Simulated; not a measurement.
The berkelium ion Bk4+, 93 electrons, occupied as [Hg] 5f8 6p5 (not the ground configuration).

All-electron calculation, scalar-relativistic Kohn-Sham, PBE, spin-polarised, spherical densities, finite nucleus; open shells are filled with parallel spins first (spin-orbit coupling, left out, can overturn this in heavy ions); Fermi nuclear charge, rms radius 5.82 fm (estimated from 0.836 A^(1/3) + 0.57 fm). Program: a radial shooting solver on a logarithmic mesh with Libxc functionals.

Energy parts (eV):
total: -871980.66
kinetic: 1048657.20
electron-nucleus: -2224701.58
Hartree: 318177.47
exchange-correlation: -14113.75

Orbitals (lengths in bohr, moments of r in powers of bohr; <r^-3> diverges for s and p1/2):
\begin{tabular}{lrrr}
orbital & occ. & eigenvalue (eV) & <r^-3> \\ \hline
1s up & 1 & -132101.8 & - \\
1s down & 1 & -132101.8 & - \\
2s up & 1 & -25250.53 & - \\
2s down & 1 & -25250.48 & - \\
2p up & 3 & -20584.13 & 59690 \\
2p down & 3 & -20584.07 & 59690 \\
3s up & 1 & -6515.313 & - \\
3s down & 1 & -6514.504 & - \\
3p up & 3 & -5235.579 & 14780 \\
3p down & 3 & -5234.723 & 14790 \\
3d up & 5 & -4211.802 & 1561 \\
3d down & 5 & -4211.125 & 1562 \\
4s up & 1 & -1742.110 & - \\
4s down & 1 & -1741.570 & - \\
4p up & 3 & -1324.768 & 3999 \\
4p down & 3 & -1324.314 & 3998 \\
4d up & 5 & -935.2078 & 389.1 \\
4d down & 5 & -934.7009 & 388.9 \\
4f up & 7 & -533.9209 & 88.90 \\
4f down & 7 & -533.1291 & 88.89 \\
5s up & 1 & -429.2613 & - \\
5s down & 1 & -426.7351 & - \\
5p up & 3 & -297.2048 & 999.8 \\
5p down & 3 & -293.9743 & 1009 \\
5d up & 5 & -166.3509 & 81.03 \\
5d down & 5 & -162.4792 & 82.00 \\
5f up & 7 & -47.2076 & 9.800 \\
5f down & 1 & -43.0246 & 9.732 \\
6s up & 1 & -97.5358 & - \\
6s down & 1 & -93.3576 & - \\
6p up & 3 & -64.7788 & 174.2 \\
6p down & 2 & -61.3745 & 165.7 \\
\end{tabular}

The highest occupied level is 5f down at -43.025 eV. The density falls to 0.001 e/bohr^3 at r = 3.26 bohr. Spin moment in Bohr magnetons: 7.

Time and hardware: the run behind this took 0.35 s (wall time) on one thread (processor not recorded).
